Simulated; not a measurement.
Someone proposes this structure and relaxes it. VF5, start shape: square pyramidal.

```xyz
6

V      0.0000     0.0000    -0.0578
F      0.0000     0.0000     2.0005
F      2.0133     0.0000    -0.4857
F      0.0000     2.0133    -0.4857
F     -2.0133     0.0000    -0.4857
F      0.0000    -2.0133    -0.4857
```
Charge 0, spin multiplicity 1.

**Question.** Where does a relaxation with B3LYP (VWN5)-D3(BJ)/def2-TZVP, restricted as run take it?

**Answer.** After 8 energy evaluations the energy has fallen by 5.77 eV and the intended bonds are there, in a shape that is square pyramidal. The end point (C4v): first-order saddle, 74i cm⁻¹. The lowest imaginary mode moves mainly F4, F3, F6, F5. The symmetry of the start probably held the run here.
Displaced along the imaginary mode, the structure relaxes by a further 0.082 eV and now the bonds are those of the previous point, in a shape that is trigonal bipyramidal (now against before: sorted bond angles differing by up to 31°). The end point (D3h): minimum.

Final geometry:
Bond lengths (Å): V1–F2 1.709, V1–F3 1.747, V1–F4 1.709, V1–F5 1.747, V1–F6 1.709; angles (°): F2–V1–F3 90.0, F2–V1–F4 120.0, F2–V1–F5 90.0, F2–V1–F6 120.0, F3–V1–F4 90.0, F3–V1–F5 180.0, F3–V1–F6 90.0, F4–V1–F5 90.0, F4–V1–F6 120.0, F5–V1–F6 90.0.

Bonds are judged by distance (1.2 times the sum of covalent radii, 1.32 for bridging hydrogen, 1.5 where pieces are held stiffly; atoms across a flat four-ring of two O, N, S or halogen bridges, and doubly bridged s-block atoms, are not joined).
